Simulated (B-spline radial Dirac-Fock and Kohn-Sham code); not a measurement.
**Scattering functions of Ir²⁺**

System: iridium as Ir²⁺ in the configuration [Xe] 4f14 5d7.

Model: relativistic Hartree-Fock (Dirac-Fock) wave functions, averaged over the configuration. Program: a radial B-spline solver. f₀ is the Fourier transform of the spherical electron density, S the Waller-Hartree incoherent function, and s = sin θ/λ. The electron scattering factor follows from the Mott-Bethe formula f_e = 0.023934 Å⁻¹·(Z − f₀)/s².

| s (Å⁻¹) | f₀ | S | f_e (Å) |
| --- | --- | --- | --- |
| 0 | 75.000 | 0.000 | – |
| 0.06 | 73.911 | 1.167 | 20.538 |
| 0.07 | 73.531 | 1.553 | 16.943 |
| 0.09 | 72.626 | 2.438 | 12.925 |
| 0.11 | 71.548 | 3.426 | 10.783 |
| 0.14 | 69.675 | 5.000 | 8.944 |
| 0.17 | 67.583 | 6.587 | 7.799 |
| 0.21 | 64.609 | 8.630 | 6.725 |
| 0.25 | 61.582 | 10.574 | 5.904 |
| 0.31 | 57.186 | 13.368 | 4.935 |
| 0.39 | 51.867 | 16.963 | 3.955 |
| 0.48 | 46.708 | 20.779 | 3.147 |
| 0.59 | 41.401 | 24.925 | 2.448 |
| 0.73 | 35.779 | 29.285 | 1.851 |
| 0.9 | 30.141 | 33.594 | 1.385 |
| 1.12 | 24.440 | 38.325 | 1.003 |
| 1.38 | 19.810 | 43.154 | 0.719 |
| 1.7 | 16.419 | 48.248 | 0.502 |
| 2.1 | 13.854 | 53.304 | 0.343 |
| 2.6 | 11.256 | 57.729 | 0.233 |
| 3.21 | 8.502 | 61.343 | 0.159 |
| 3.96 | 6.277 | 64.425 | 0.108 |
| 4.89 | 4.958 | 67.098 | 0.072 |

f₀ starts at the number of electrons, 75, and has fallen to half at s ≈ 0.69 Å⁻¹. The sum of ⟨r²⟩ over the electrons is 42.14 bohr². For an ion f_e diverges as s goes to zero, because of the net charge.

Values without a named source are computed, but for edge energies of neutral atoms, which are taken from tables.
